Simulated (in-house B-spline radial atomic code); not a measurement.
## Ionising the radium ion Ra²⁺ with different functionals

Computed with a B-spline radial code for spherical atoms: scalar-relativistic (spin-free X2C) Hamiltonian, Fermi nucleus of rms radius 5.7211 fm, spin-polarised at highest spin, spherical fractional occupations for the functionals, and exact exchange of hybrids averaged over the configuration. The ionisation energy is the difference of two self-consistent energies, [Xe] 4f14 5d10 6s2 6p6 → [Xe] 4f14 5d10 6s2 6p5, without Breit or QED terms; ε is the level of the shell that loses the electron (its least bound occupied spin orbital). There is no spin-orbit coupling in this Hamiltonian.

```csv
method,rung,ΔSCF (eV),-ε(6p) (eV)
PBE0,global hybrid,33.83,30.24
B3LYP,global hybrid,?,?
TPSSh,global hybrid,33.82,29.44
BHandHLYP,global hybrid,33.76,31.53
r2SCAN0,global hybrid,?,?
B97-1,global hybrid,33.72,29.92
HSE06,range-separated hybrid,33.78,29.79
wB97X,range-separated hybrid,33.55,32.53
CAM-B3LYP,range-separated hybrid,33.79,31.61
LC-wPBE,range-separated hybrid,33.77,33.08
```

Problem. What does r2SCAN0 give?

Solution. ΔSCF 34.06 eV, and -ε(6p) = 30.53 eV.

Problem. What does B3LYP give?

Solution. ΔSCF 33.80 eV, and -ε(6p) = 29.90 eV.

Problem. Among the functionals, which spreads more, the ΔSCF values or the orbital energies?

Solution. The orbital energies: ΔSCF values span about 0.51 eV and the orbital energies 3.64 eV; here energy differences depend much less on the functional than eigenvalues do.

Problem. How do they compare with the NIST value?

Solution. NIST lists 31 eV ± 1.6 (tabulated theory, ground level to ground level). Errors run from +2.55 to +3.06 eV; all lie within about twice that uncertainty, so the table can't rank the methods.

Cost: 10 timed runs behind this took 1.2 to 10 s of wall time each (median 1.6 s), on one thread (processor not recorded).
